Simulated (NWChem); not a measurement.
# CH4BClF2O; SMILES of its parts CO.FB(F)Cl

```xyz
10

B      0.4880    -0.3165     0.0649
F      0.7461    -0.0181     1.3610
F      1.5731    -0.6296    -0.6772
Cl    -0.9894    -1.3388    -0.1927
C     -0.8551     1.9871     0.0807
O      0.0859     1.1558    -0.6049
H     -0.4591     2.3019     1.0557
H     -1.7482     1.3677     0.2226
H     -1.0947     2.8505    -0.5529
H      0.9148     1.6173    -0.8010
```
Atoms are numbered in this order, from 1.

All runs: NWChem. Pople sets run with spherical d functions. Coordinates come from a PBE0/def2-SVP optimisation. Atomic charges in e: unrestrained fits to the electrostatic potential beside Mulliken populations; buried atoms are poorly determined by the fit.

For level B3LYP/def2-SVP:

| Quantity | Value |
|---|---|
| ESP B1 | 0.68 |
| Mulliken B1 | 0.19 |
| Mulliken F2 | -0.16 |
| Mulliken F3 | -0.15 |
| Mulliken Cl4 | -0.21 |
| Mulliken C5 | 0.15 |

**Question.** Estimate the same quantities for level Hartree-Fock/6-31G*.

**Answer.** 
| Quantity | Value |
|---|---|
| ESP B1 | 0.88 |
| Mulliken B1 | 1.06 |
| Mulliken F2 | -0.44 |
| Mulliken F3 | -0.44 |
| Mulliken Cl4 | -0.36 |
| Mulliken C5 | -0.22 |
